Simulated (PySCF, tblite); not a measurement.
Complex of selenium difluoride and water

A gas-phase complex of selenium difluoride and water; neutral, singlet. The structure comes from a short search (6 tight-binding starts) and was relaxed by PBE0-D3(BJ)/def2-SVPD; another way of binding may lie lower. Frequencies by PBE0-D3(BJ)/def2-SVPD show no clear imaginary mode.

Parts: 1 = selenium difluoride (F[Se]F), atoms 1–3; 2 = water (O), atoms 4–6.

Coordinates in Å:
```
F1      1.023   -0.740   -0.325
Se2     0.586    0.848    0.325
F3     -1.149    0.610    0.026
O4      3.060    0.939    0.616
H5      3.462    0.967   -0.258
H6      3.344    0.106    1.007
```

| contact | kind (by geometry) | distance (Å) | angle (°) |
| --- | --- | --- | --- |
| F3–Se2···O4 | chalcogen bond | 2.493 | 174 |

Interaction energies are complex less parts, with the parts frozen as they stand in it; counterpoise-corrected, in kcal/mol (PySCF).

Problem. How strongly do the parts interact, level by level?

Solution. 
```csv
level,interaction,superposition error removed
wB97M-D3(BJ)/def2-TZVPD,-7.92,-0.22
PBE0-D3(BJ)/def2-TZVPD,-8.94,-0.22
RI-MP2/aug-cc-pVTZ,-7.41,-1.63
```

Problem. What holds them together? Decompose the wB97M-D3(BJ)/def2-TZVPD energy: frozen parts, their antisymmetrised product, then relaxation.

Solution. electrostatic -21.5, Pauli repulsion +25.0, orbital relaxation -10.5, dispersion correction -1.2 kcal/mol, which sum to the value before the counterpoise correction; the Pauli term holds the exchange-correlation of the frozen density too. Of the attraction, 65 % is electrostatic, 32 % is orbital relaxation, 4 % is dispersion correction.

The parts were also relaxed and run alone, at the levels used for the complex: shieldings by PBE0/pcSseg-2; core levels by delta-SCF with SCAN, pcX-2 on the ionised atom and pcseg-1 elsewhere, spin-free X2C.

Problem. How do these values change when the complex forms?

Solution. 
| property | alone | in the complex | change |
| --- | --- | --- | --- |
| F3–Se2 bond (Å) | 1.754 | 1.776 | +0.023 |
| shielding of Se2 (ppm) | -2032.8 | -1514.2 | +518.6 |
| shielding of O4 (ppm) | 328.9 | 289.6 | -39.3 |
| shielding of F3 (ppm) | 382.8 | 295.0 | -87.8 |
| F1 1s core level (eV) | 692.89 | 692.02 | -0.87 |
| F3 1s core level (eV) | 692.89 | 691.46 | -1.43 |
| O4 1s core level (eV) | 539.76 | 540.75 | +1.00 |

Problem. What are the binding energy from relaxed parts (wB97M-D3(BJ)/def2-TZVPD), and ΔH and ΔG of association at 298.15 K and 1 atm?

Solution. -7.00 kcal/mol, -5.23 with zero-point energy; ΔH -5.5 and ΔG +2.8 kcal/mol, from harmonic vibrations by PBE0-D3(BJ)/def2-SVPD with low modes damped.

Shieldings and excitations lack spin-orbit coupling, which matters at and next to atoms heavier than Zn.

Time and hardware: 7 timed runs behind this (inputs of 6 atoms), on one thread of Arm Neoverse V1. Among them: PBE0/pcSseg-2 NMR shielding in PySCF, 30 s. The hosts were shared with other jobs, which can slow a run.
